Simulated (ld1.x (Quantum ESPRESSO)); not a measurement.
**Nd: PAW pseudisation with PBE, scalar-relativistic reference atom.**

* Element: neodymium (Nd)
* Generator: ld1.x (Quantum ESPRESSO) 7.5
* Type: PAW
* Functional: PBE
* Relativity: scalar-relativistic
* Frozen core: [Kr] 4d10
* Valence charge: 14
* Reference configuration: 4f3 5s2 5p6 5d0 6s0 6p0 (charge +3)
* Partial waves: 5s (bound): rcut 2.40, rcutus 2.85 bohr; 6s (bound, empty): rcut 2.40, rcutus 2.85 bohr; 5p (bound): rcut 2.05, rcutus 2.55 bohr; 6p (bound, empty): rcut 2.05, rcutus 2.55 bohr; 5d (bound, empty): rcut 2.40, rcutus 3.00 bohr; 5d channel at -0.95 Ry: rcut 2.40, rcutus 3.00 bohr; 4f (bound): rcut 0.75, rcutus 0.85 bohr; 4f channel at 1.35 Ry: rcut 0.75, rcutus 0.85 bohr
* Local potential: all-electron potential smoothed inside 2.30 bohr (lloc = -1)
* Core correction: a·sin(br)/r model core inside 0.90 bohr
* Augmentation charge: PSQ, inside the norm-conserving radii

Q: Is the overlap operator S = 1 + Σ q|β⟩⟨β| positive definite (Bessel basis up to 400 Ry)?

A: No: its lowest eigenvalue is -0.237, in the d channel, so the generalised eigenproblem breaks down once the basis is large enough.

Test run stopped at test 1 of 7 (negative rho).

The ghost test of this file was not conclusive. Its overlap operator is not positive definite in a basis up to 400 Ry (lowest eigenvalue p -0.01, d -0.24), so the file is unfit for use: the generalised eigenproblem breaks down once the basis is large enough, and its test numbers describe a broken file.

Cost: the run behind this took 1.2 s of wall time on one thread (processor not recorded).
